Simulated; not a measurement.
Consider the ligand exchange at the Si–Te bond: `C[SiH2][Te]B(O)O` + `C[SiH](S)Cl` → `C[SiH2]S[SiH](C)Cl` + `OB(O)[TeH]`.

Isolated molecules relaxed with PBE0-D4/def2-TZVP; ΔE leaves out vibrations. CBS: MP2 limit from def2 TZ/QZ plus the TZ coupled-cluster correction, frozen cores. DFT in def2-TZVPP. B3LYP here is the variant with VWN-RPA as its local correlation; programs differ in this. def2 core potentials past Kr. For Te outer-core shells are correlated without core-valence functions, which leaves a few kJ/mol of doubt a bond. One conformer a species, not always the lowest.

`C[SiH2][Te]B(O)O`:

Cartesian coordinates in Å:
```
C 2.736 0.568 -0.336
Si 1.076 0.093 0.381
Te -0.615 0.258 -1.456
B -2.263 -0.359 -0.158
O -1.990 -0.641 1.139
O -3.543 -0.469 -0.608
H 2.717 1.589 -0.722
H 3.016 -0.103 -1.151
H 3.508 0.509 0.436
H 0.695 1.012 1.483
H 1.104 -1.299 0.898
H -2.777 -0.903 1.628
H -3.665 -0.254 -1.534
```

`C[SiH](S)Cl`:

```xyz
9

C    -0.880    0.526   -0.599
Si    0.088   -0.514    0.593
S     1.964   -1.132   -0.196
Cl    0.320    0.571    2.331
H    -1.056   -0.028   -1.524
H    -0.337    1.442   -0.840
H    -1.843    0.804   -0.163
H    -0.595   -1.778    0.948
H     2.340    0.109   -0.550
```

`C[SiH2]S[SiH](C)Cl`:

Cartesian coordinates in Å:
```
C -1.663 -1.518 -1.522
Si 0.050 -1.365 -0.814
S -0.001 -1.131 1.325
Si 0.045 0.985 1.486
C 1.678 1.727 1.016
Cl -1.411 1.858 0.304
H -1.612 -1.681 -2.602
H -2.236 -0.609 -1.332
H -2.190 -2.360 -1.070
H 0.777 -0.214 -1.411
H 0.836 -2.603 -1.051
H -0.308 1.277 2.894
H 1.648 2.811 1.147
H 1.923 1.509 -0.024
H 2.465 1.316 1.653
```

`OB(O)[TeH]`:

```xyz
7

O    -0.539   -1.332   -0.132
B     0.025   -0.139   -0.429
O     0.370    0.069   -1.722
Te    0.386    1.422    1.088
H    -0.770   -1.445    0.790
H     0.769    0.918   -1.914
H    -0.241    0.506    2.318
```

Is it downhill or uphill in electronic energy at CCSD(T)/CBS, and by how much? (Best estimate.)

The program gave: Nearly level: ΔE = +0.01 eV.

What do these levels give: PBE-D4, r2SCAN-D4, B3LYP-D4, B3LYP, CCSD/def2-TZVPP, CCSD(T)/def2-TZVPP? (Estimate.)

Computed: PBE-D4 -0.02, r2SCAN-D4 -0.03, B3LYP-D4 -0.04, B3LYP 0.03, CCSD/def2-TZVPP 0.01, CCSD(T)/def2-TZVPP 0.00 eV.

Largest T1 diagnostic among the species: 0.012.

The D4 term adds −0.07 eV with B3LYP and −0.04 eV with PBE0; it sums over pairs of atoms, weighted by their polarisabilities, and B3LYP, whose exchange is more repulsive, gets the larger term. In def2-TZVPP, CCSD(T) changes the Hartree–Fock value by −0.06 eV (the triples alone add −0.01 eV) and MP2 changes it by −0.03 eV.

Wall-clock times of runs on species here (7 to 15 atoms): PBE-D4/def2-TZVPP single point (4 runs), 2.2 to 5.5 s each on 2 threads, plus one NVIDIA H100 GPU for 2 of the runs; PBE0-D4/def2-TZVPP single point (4 runs), 2.5 to 7.5 s each on 2 threads, plus one NVIDIA H100 GPU for 2 of the runs; r2SCAN-D4/def2-TZVPP single point (4 runs), 2.3 to 6.5 s each on 2 threads, plus one NVIDIA H100 GPU for 2 of the runs; CCSD(T)/def2-TZVPP single point (4 runs), 8.5 s to 1.8 min each on 2 threads, plus one NVIDIA H100 GPU for 2 of the runs; PBE0-D4/def2-TZVP relaxation (4 runs), 30 to 70 s each on 2 threads, plus one NVIDIA H100 GPU for 2 of the runs; PBE0-D4/def2-TZVP vibrational analysis (2 runs), 92 s to 2.1 min each on 2 threads. The processor was AMD EPYC 7R13 (where recorded). Some hosts and some GPUs were shared with other jobs. The program was a development build.
